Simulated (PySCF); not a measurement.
Shifts of the heteroatoms

Geometry:
```json
{"atom": "C1", "x (Å)": "3.129", "y (Å)": "0.785", "z (Å)": "-0.349"}
{"atom": "N2", "x (Å)": "2.067", "y (Å)": "0.202", "z (Å)": "-0.641"}
{"atom": "Si3", "x (Å)": "1.107", "y (Å)": "-1.049", "z (Å)": "0.046"}
{"atom": "N4", "x (Å)": "-0.488", "y (Å)": "-0.339", "z (Å)": "0.103"}
{"atom": "C5", "x (Å)": "-1.097", "y (Å)": "0.331", "z (Å)": "-0.923"}
{"atom": "C6", "x (Å)": "-2.360", "y (Å)": "0.677", "z (Å)": "-0.553"}
{"atom": "C7", "x (Å)": "-2.548", "y (Å)": "0.199", "z (Å)": "0.766"}
{"atom": "C8", "x (Å)": "-1.389", "y (Å)": "-0.416", "z (Å)": "1.130"}
{"atom": "H9", "x (Å)": "3.734", "y (Å)": "0.577", "z (Å)": "0.538"}
{"atom": "H10", "x (Å)": "3.508", "y (Å)": "1.561", "z (Å)": "-1.010"}
{"atom": "H11", "x (Å)": "1.163", "y (Å)": "-2.116", "z (Å)": "-0.951"}
{"atom": "H12", "x (Å)": "1.376", "y (Å)": "-1.519", "z (Å)": "1.406"}
{"atom": "H13", "x (Å)": "-0.569", "y (Å)": "0.510", "z (Å)": "-1.837"}
{"atom": "H14", "x (Å)": "-3.079", "y (Å)": "1.210", "z (Å)": "-1.146"}
{"atom": "H15", "x (Å)": "-3.433", "y (Å)": "0.304", "z (Å)": "1.362"}
{"atom": "H16", "x (Å)": "-1.129", "y (Å)": "-0.908", "z (Å)": "2.047"}
```

Relativity neglected, isolated molecule, averaged over atoms made equivalent by symmetry, fast rotation or ring inversion, one conformer. Geometry: GFN2-xTB; NMR shieldings at PBE0/pcSseg-1/GIAO; PySCF.

Question: Predict the $^{29}$Si NMR data.

Answer: 
```json
{"atoms": "Si3", "environment": "silicon bonded to 2 N, 2 H", "σ (ppm)": "386.9", "δ (ppm)": "-38.1"}
```

Shieldings were converted by a linear fit to measured shifts: $^{29}$Si: δ = 279.94 − 0.822σ (rms 8.9 ppm, 72 shifts, 25.8 ppm with the 6 outliers that the fit left out vs TMS, solution or neat liquid). Occasional misses reach two or three times the rms, and more in compound classes unlike the fitted ones.

On a 500 MHz spectrometer $^{29}$Si resonates near 99.3 MHz, so 1 ppm is 99.3 Hz.

Question: What are the $^{15}$N shifts?

Answer: 
```json
{"atoms": "N2", "environment": "imine nitrogen", "σ (ppm)": "-151.6", "δ (ppm)": "-8.4"}
{"atoms": "N4", "environment": "pyrrole-type ring nitrogen", "σ (ppm)": "90.5", "δ (ppm)": "-231.4"}
```

Shieldings were converted by a linear fit to measured shifts: $^{15}$N (scatter 6.3 ppm rms vs CH3NO2, solution or neat liquid). Occasional misses reach two or three times the rms, and more in compound classes unlike the fitted ones.

On a 600 MHz spectrometer $^{15}$N resonates near 60.8 MHz, so 1 ppm is 60.8 Hz.

Run time: the PBE0/pcSseg-1 NMR shielding run behind this (16 atoms in its input) took 49 s of wall time on one thread of Arm Neoverse V1, with a peak memory of 0.82 GiB. The host was shared, so the time is rough.
